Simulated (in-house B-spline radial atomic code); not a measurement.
**Ionising No II (No+) with different functionals**

Computed with a B-spline radial code for spherical atoms: four-component Dirac-Coulomb Hamiltonian, Fermi nucleus of rms radius 5.89892 fm, spin-restricted, spherical fractional occupations for the functionals, and exact exchange of hybrids averaged over the configuration. The ionisation energy is the difference of two self-consistent energies, [Rn] 5f14 7s1 → [Rn] 5f14, without Breit or QED terms; ε is the level of the shell that loses the electron (mean over j).

```json
{"method": "BHandHLYP", "rung": "global hybrid", "ΔSCF (eV)": "12.82", "-ε(7s) (eV)": "11.26"}
{"method": "PBE0", "rung": "global hybrid", "ΔSCF (eV)": "?", "-ε(7s) (eV)": "?"}
{"method": "LC-wPBE", "rung": "range-separated hybrid", "ΔSCF (eV)": "?", "-ε(7s) (eV)": "?"}
{"method": "CAM-B3LYP", "rung": "range-separated hybrid", "ΔSCF (eV)": "13.07", "-ε(7s) (eV)": "11.79"}
```

What does LC-wPBE give?

ΔSCF 12.57 eV, and -ε(7s) = 12.45 eV.

What does PBE0 give?

ΔSCF 12.73 eV, and -ε(7s) = 10.46 eV.

Among the functionals, which spreads more, the ΔSCF values or the orbital energies?

The orbital energies: ΔSCF values span about 0.50 eV and the orbital energies 1.99 eV.

How do they compare with the NIST value?

NIST lists 12.93 eV ± 0.04 (tabulated theory, ground level to ground level). Errors run from -0.36 to +0.14 eV; BHandHLYP is closest (-0.11 eV), though others lie within the uncertainty of it, and part of that can be cancellation, since the calculations leave out Breit-QED terms, spin polarisation.

Run times: 4 timed runs behind this took 4.6 to 25 s of wall time each, on one thread (processor not recorded).
